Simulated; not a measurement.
A set of 12 reactions (redistribution), with CCSD(T)/CBS values in kJ/mol:

| reaction | ΔE |
| --- | --- |
| `CCOBO` + `[OH][Sn]([F])([F])[SiH3]` → `CCOB(O)O` + `[F][SnH]([F])[SiH3]` | -78.6 |
| `[CH3][AlH][SiH2][AlH2]` + `O=C[Te][SiH3]` → `O=C[Te][SiH2][AlH2]` + `[CH3][AlH][SiH3]` | -12.3 |
| `C[SiH](N)[TeH]` + `O=[C](O)[GaH2]` → `C[SiH](N)[GaH2]` + `O=C(O)[TeH]` | 79.6 |
| `C=CB1C[SiH2]1` + `C[O][Al]([Cl])[Cl]` → `COB1C[SiH2]1` + `C=[CH][Al]([Cl])[Cl]` | 10.9 |
| `CCB(O)OC` + `FB(S)Cl` → `COB(O)F` + `CCB(S)Cl` | -18.6 |
| `B[SiH](C)BF` + `[F][GeH2][SH]` → `F[BH][GeH2][F]` + `B[SiH](C)S` | -11.9 |
| `[SiH3][SiH2][BH][GeH3]` + `CO[SiH3]` → `C[O][GeH3]` + `[SiH3]B[SiH2][SiH3]` | 78.1 |
| `C#C[SiH](F)Cl` + `C[O][GeH]([OH])[F]` → `C#C[SiH](Cl)OC` + `[OH][GeH]([F])[F]` | 6.6 |
| `C[O][Al]([F])[F]` + `CCO[Si](O)(O)O` → `CC[O][Al]([F])[F]` + `CO[Si](O)(O)O` | 8.0 |
| `C[S][Al]([F])[F]` + `[CH3][Cd][OH]` → `C[S][Al]([CH3])[F]` + `[OH][Cd][F]` | 135.0 |
| `[CH3][SnH2][Cl]` + `[SiH3]C1N[SiH2]1` → `[CH3][SnH]([SiH3])[Cl]` + `C1N[SiH2]1` | -26.5 |
| `[CH3][AlH][SiH2][AlH2]` + `C=[CH][GeH3]` → `[CH3][AlH][SiH3]` + `C=[C]([AlH2])[GeH3]` | 6.8 |

Computed with an electronic-structure code on PBE0-D4/def2-TZVP structures; ΔE is electronic, products minus reactants. CBS: MP2 limit from def2 TZ/QZ plus the TZ coupled-cluster correction, frozen cores. DFT in def2-TZVPP. B3LYP here is the variant with VWN-RPA as its local correlation; programs differ in this. def2 core potentials past Kr. For Cd, Ga, Ge, Sn, Te outer-core shells are correlated without core-valence functions, which leaves a few kJ/mol of doubt a bond. Scalar relativity is left out up to krypton. Each species was taken in one conformer, which may not be the lowest. Close contacts that the SMILES don't draw, and that count in the energies: Al···Te 2.86 Å in `O=C[Te][SiH2][AlH2]`.

(1) Give the mean, mean absolute and largest difference (level minus CCSD(T)/CBS, kJ/mol) for: PBE-D4, r2SCAN-D4, PBE0-D4, ωB97X-V, ωB97M-V, B2PLYP, PBE, B3LYP, SCS-MP2/def2-TZVPP, CCSD/def2-TZVPP, SCS-MP2/def2-QZVPP, HF/CBS(def2), MP2/CBS(def2), CCSD/CBS(def2). (An estimate is asked.)

The largest T1 diagnostic in the set is 0.017, for `[OH][Cd][F]` (customary mark 0.02).

CCSD(T)/CBS is a level of theory with its own doubt, and the functionals carry their triple-zeta basis error, so these figures describe this set and don't rank the functionals.

Answers

(1) The program gave:
| level | mean | mean absolute | largest |
| --- | --- | --- | --- |
| PBE-D4 | -2.6 | 7.5 | -16.6 |
| r2SCAN-D4 | -1.4 | 4.5 | -10.8 |
| PBE0-D4 | -2.6 | 5.6 | 10.7 |
| ωB97X-V | -2.0 | 4.3 | -10.9 |
| ωB97M-V | -1.9 | 3.4 | -7.9 |
| B2PLYP | 0.3 | 2.7 | 8.8 |
| PBE | -2.0 | 7.9 | -17.1 |
| B3LYP | -0.6 | 4.7 | 13.0 |
| SCS-MP2/def2-TZVPP | 0.9 | 3.5 | 12.1 |
| CCSD/def2-TZVPP | 0.0 | 3.0 | -9.4 |
| SCS-MP2/def2-QZVPP | 0.9 | 3.3 | -8.9 |
| HF/CBS(def2) | -0.8 | 7.6 | 25.3 |
| MP2/CBS(def2) | 1.6 | 4.5 | 13.6 |
| CCSD/CBS(def2) | -0.1 | 1.5 | 4.0 |

Wall times of runs on species here (4 to 15 atoms): PBE-D4/def2-TZVPP single point (46 runs), 1.1 to 9 s each on 2 to 4 threads, plus one NVIDIA H100 GPU for 4 of the runs; r2SCAN-D4/def2-TZVPP single point (46 runs), 1.9 to 17 s each on 2 to 4 threads, plus one NVIDIA H100 GPU for 4 of the runs; B97M-V/def2-TZVPP single point (32 runs), 3.1 to 23 s each on 2 to 4 threads, plus one NVIDIA H100 GPU for one of the runs; wB97M-V/def2-TZVPP single point (46 runs), 4 to 31 s each on 2 to 4 threads, plus one NVIDIA H100 GPU for 4 of the runs; PBE0-D4/def2-TZVP relaxation (46 runs), 9.5 s to 2 min each on 2 to 4 threads, plus one NVIDIA H100 GPU for 5 of the runs; PBE0-D4/def2-TZVP vibrational analysis (32 runs), 22 s to 5.8 min each on 2 to 4 threads. They ran on various AMD EPYC, Arm Neoverse and Intel Xeon processors (where recorded). Some hosts and some GPUs were shared, so the times are rough. The program was a development build.
